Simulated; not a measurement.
Results of a calculation; reference values are marked as such.
The nuclear charge of neutral einsteinium is varied continuously with 99 electrons held in [Rn] 5f11 7s2. Code: a radial shooting solver on a logarithmic mesh with Libxc functionals. Model: Dirac Kohn-Sham, PBE, spin-unpolarised, spherical densities, finite nucleus; open shells fill j = l - 1/2 first; Fermi nuclear charge, rms radius 5.85 fm (estimated from 0.836 A^(1/3) + 0.57 fm). By the Hellmann-Feynman theorem dE/dZ = E(electron-nucleus)/Z, the electronic potential at the nucleus (averaged over a nucleus of fixed radius).

| Z | E (hartree) | E(electron-nucleus)/Z (hartree) | HOMO | e(HOMO) (eV) | <r> HOMO (bohr) |
|---|---|---|---|---|---|
| 98.8 | -33789.4643 | -899.315 | 5f7/2 | -1.351 | 1.226 |
| 99 | -33969.6740 | -902.784 | 5f7/2 | -3.508 | 1.196 |
| 99.2 | -34150.5786 | -906.263 | 7s1/2 | -5.274 | 3.752 |
| 99.4 | -34332.1797 | -909.751 | 7s1/2 | -6.612 | 3.621 |
| 99.6 | -34514.4795 | -913.249 | 7s1/2 | -8.021 | 3.505 |
| 99.8 | -34697.4801 | -916.759 | 7s1/2 | -9.494 | 3.401 |
| 100 | -34881.1838 | -920.280 | 7s1/2 | -11.029 | 3.308 |

The central difference of E at Z = 99 is -902.786 hartree, to compare with the third column; the second derivative is -17.4 hartree.

Timing: 7 timed runs behind this needed 0.28 to 0.37 s of wall time each (median 0.28 s), on one thread (processor not recorded).
